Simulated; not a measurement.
Reactions of `[GeH3][Te][GeH3]`.

Computed with an electronic-structure code on PBE0-D4/def2-TZVP structures; ΔE is electronic, products minus reactants. CCSD(T)/CBS adds triple-zeta CCSD(T) − MP2 to the extrapolated MP2 energy (def2 sets, frozen cores). This one scheme is used for every species. def2 core potentials past Kr. For Ge, Se, Te outer-core shells are correlated without core-valence functions, which leaves a few kJ/mol of doubt a bond. Scalar relativity is left out up to krypton. Each species was taken in one conformer, which may not be the lowest.

Task: Order these by ΔE at CCSD(T)/CBS, lowest first. (Estimate.)
A. `[GeH3][Te][GeH3]` + `C=C(N)O` → `C=C(N)[O][GeH3]` + `[GeH3][TeH]`
B. `[GeH3][Te][GeH3]` + `[CH3][Al]1[CH]=[CH]1` → `[GeH3][Al]1[CH]=[CH]1` + `C[Te][GeH3]`
C. `[GeH3][Te][GeH3]` + `C=C(N)OC` → `C=C(N)[O][GeH3]` + `C[Te][GeH3]`
D. `[GeH3][Te][GeH3]` + `C[SiH2]O` → `C[SiH2][O][GeH3]` + `[GeH3][TeH]`
E. `[GeH3][Te][GeH3]` + `[SiH3][SiH2]S` → `[SiH3][SiH2][S][GeH3]` + `[GeH3][TeH]`
F. `[GeH3][Te][GeH3]` + `[GeH3][SeH]` → `[GeH3][Se][GeH3]` + `[GeH3][TeH]`

Result: C (-0.6 kJ/mol), F (+8.0 kJ/mol), E (+19.1 kJ/mol), D (+34.6 kJ/mol), A (+49.3 kJ/mol), B (+69.7 kJ/mol).

Largest T1 diagnostic: 0.013, for `[GeH3][Al]1[CH]=[CH]1`.

Wall-clock times of runs on species here (6 to 12 atoms): PBE0-D4/def2-TZVP relaxation (14 runs), 11 to 48 s each; PBE0-D4/def2-TZVP vibrational analysis (12 runs), 58 s to 3.7 min each. They ran on 2 to 4 threads of various Arm Neoverse processors (where recorded). Some hosts were shared with other jobs. The program was a development build.
